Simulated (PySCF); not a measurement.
Isomers of C7H10.

All values: CAM-B3LYP/def2-SVPD (PySCF) at GFN2-xTB geometries, gas phase, one conformer each. Core orbitals are frozen in the response; Δα² is half the sum of the squared differences of the principal polarisabilities.

Question: Rank by mean static polarisability, lowest first.
A. `[CH2:1]=[CH:2]/[CH:3]=[CH:4]/[C:5](=[CH2:6])[CH3:7]` with C1–C2–C3–C4 -179°, C3–C4–C5–C6 180°
B. `[CH2:1]=[CH:2]/[CH:3]=[CH:4]\[CH2:5][CH:6]=[CH2:7]` with C1–C2–C3–C4 -178°, C3–C4–C5–C6 -113°, C4–C5–C6–C7 -116°
C. `C1=C[C@H]2CC[C@@H]1C2`
D. `[CH2:1]=[CH:2][CH:3]([CH:4]=[CH2:5])[CH:6]=[CH2:7]` with C1–C2–C3–C4 117°, C2–C3–C4–C5 131°, C2–C3–C6–C7 123°

Answer: C (10.80 Å³), D (12.61 Å³), B (13.81 Å³), A (14.86 Å³).

Question: Rank by polarisability anisotropy Δα, lowest first.
A. `[CH2:1]=[CH:2]/[CH:3]=[CH:4]/[C:5](=[CH2:6])[CH3:7]` with C1–C2–C3–C4 -179°, C3–C4–C5–C6 180°
B. `[CH2:1]=[CH:2]/[CH:3]=[CH:4]\[CH2:5][CH:6]=[CH2:7]` with C1–C2–C3–C4 -178°, C3–C4–C5–C6 -113°, C4–C5–C6–C7 -116°
C. `[CH2:1]=[CH:2][C:3](=[CH2:4])[C:5](=[CH2:6])[CH3:7]` with C1–C2–C3–C4 -179°, C2–C3–C5–C6 81°
D. `[CH2:1]=[CH:2][CH:3]([CH:4]=[CH2:5])[CH:6]=[CH2:7]` with C1–C2–C3–C4 117°, C2–C3–C4–C5 131°, C2–C3–C6–C7 123°
E. `[C@@H]12CC[C@@H](C=C1)C2`

Answer: E (1.18 Å³), C (4.19 Å³), D (4.74 Å³), B (12.08 Å³), A (14.92 Å³).

All values together:

```
               SMILES  μ (D)  HOMO (eV)  LUMO (eV)  α (Å³)  Δα (Å³)
       C=C/C=C/C(=C)C   0.27      -7.37      -0.28   14.86    14.92
         C=CC(C=C)C=C   0.07      -8.76       0.81   12.61     4.74
       C=CC(=C)C(=C)C   0.33      -7.92       0.25   12.77     4.19
         C=C/C=C\CC=C   0.17      -7.82       0.20   13.81    12.08
C1=C[C@H]2CC[C@@H]1C2   0.31      -8.18       1.45   10.80     1.18
```

Conformers: `[CH2:1]=[CH:2]/[CH:3]=[CH:4]/[C:5](=[CH2:6])[CH3:7]` with C1–C2–C3–C4 -179°, C3–C4–C5–C6 180°; `[CH2:1]=[CH:2][CH:3]([CH:4]=[CH2:5])[CH:6]=[CH2:7]` with C1–C2–C3–C4 117°, C2–C3–C4–C5 131°, C2–C3–C6–C7 123°; `[CH2:1]=[CH:2][C:3](=[CH2:4])[C:5](=[CH2:6])[CH3:7]` with C1–C2–C3–C4 -179°, C2–C3–C5–C6 81°; `[CH2:1]=[CH:2]/[CH:3]=[CH:4]\[CH2:5][CH:6]=[CH2:7]` with C1–C2–C3–C4 -178°, C3–C4–C5–C6 -113°, C4–C5–C6–C7 -116°.

Cost: 5 timed runs behind this (TDDFT CAM-B3LYP/def2-SVPD; inputs of 17 atoms) took 38 to 70 s of wall time each (median 43 s), on one thread (processor not recorded).
